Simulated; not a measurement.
The numbers below are computed, except where a source is named.
Th50+, 40 electrons, occupied as [Kr] 4d4.

Level of theory: Dirac Kohn-Sham, exchange-only PBE, spin-unpolarised, spherical densities, finite nucleus; open shells fill j = l - 1/2 first; Fermi nuclear charge, rms radius 5.7848 fm (a radial shooting solver on a logarithmic mesh with Libxc functionals).

Energy parts (eV):
total: -672970.90
kinetic: 823978.05
electron-nucleus: -1623671.25
Hartree: 136332.58
exchange: -9610.27

Orbitals (lengths in bohr, moments of r in powers of bohr; r(max) is where P^2 peaks):
orbital  occ.  eigenvalue (eV)      <r>      <r^2>    r(max)
1s1/2       2        -112203.9  0.01411  0.0002788  0.008453
2s1/2       2        -22851.39  0.05845   0.004116   0.05020
2p1/2       2        -22132.09  0.04744   0.002846   0.03601
2p3/2       4        -18697.03  0.05737   0.004010   0.04468
3s1/2       2        -7550.338   0.1506    0.02608    0.1409
3p1/2       2        -7227.628   0.1415    0.02341    0.1305
3p3/2       4        -6420.366   0.1585    0.02917    0.1473
3d3/2       4        -5910.381   0.1367    0.02184    0.1134
3d5/2       6        -5743.453   0.1418    0.02336    0.1179
4s1/2       2        -3457.129   0.3053     0.1051    0.3008
4p1/2       2        -3313.230   0.3007     0.1027    0.2952
4p3/2       4        -3052.206   0.3263     0.1207    0.3224
4d3/2       4        -2828.888   0.3134     0.1126    0.3051
4d5/2       0        -2775.117   0.3205     0.1175    0.3124

The highest occupied level is 4d3/2 at -2828.9 eV. Summed over all electrons, <r^2> = 1.823 bohr^2, which gives a Langevin (diamagnetic) susceptibility term of -1.44 x 10^-6 cm^3/mol. The density falls to 0.001 e/bohr^3 at r = 0.87 bohr.

Timing: the calculation behind this took 0.08 s (wall time) on one thread (processor not recorded).
